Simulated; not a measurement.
Coupled-cluster diagnostics for ZrCp(SMe)3 (C₈H₁₄S₃Zr).

Geometry of the singlet (PBE-D4/def2-SVP):

Cartesian coordinates in Å:
```
Zr -0.196 0.582 -0.223
C -0.300 -1.855 0.442
C 0.183 -1.131 1.572
C 1.470 -0.605 1.238
C 1.778 -0.999 -0.096
C 0.680 -1.764 -0.591
H -1.264 -2.375 0.374
H -0.331 -1.013 2.533
H 2.101 0.004 1.899
H 2.691 -0.755 -0.651
H 0.608 -2.209 -1.591
S -1.215 2.092 1.410
C -2.343 1.116 2.486
H -3.150 1.794 2.828
H -1.798 0.740 3.377
H -2.802 0.269 1.940
S -2.114 0.217 -1.699
C -1.933 -1.263 -2.770
H -1.021 -1.195 -3.393
H -2.816 -1.305 -3.437
H -1.904 -2.190 -2.165
S 1.235 2.139 -1.454
C 2.858 2.378 -0.629
H 2.849 3.354 -0.106
H 3.652 2.392 -1.400
H 3.082 1.583 0.108
```

In the def2 sets Zr takes a core potential; there is no spin–orbit coupling. Correlated methods freeze 23 core orbitals; core or outer-core shells of Zr are correlated, in sets that lack core-valence functions.

(1) Estimate the CCSD(T) correlation energy, the shares of MP2 and (T), T1 and the reference's ⟨S²⟩ for: charge 0, singlet, own geometry in def2-SVP; and the rough time on 2 threads of AMD EPYC 7R13 on a shared host and a share (18 GiB) of an NVIDIA H100 80GB HBM3.

## Answers

(1) 
| state | basis | correlation (eV) | MP2 share (%) | (T) share (%) | T1 | ⟨S²⟩ (pure) | wall time | remarks |
| --- | --- | --- | --- | --- | --- | --- | --- | --- |
| charge 0, singlet, own geometry | def2-SVP | -53.136 | 91.2 | 4.2 | 0.017 | 0.00 (0.00) | 8.5 s | test for broken spin undecided |
Customary marks for T1 are 0.02 (closed shells), 0.045 (open shells) and about 0.05 (3d metals). T1 stays under 0.02 throughout.
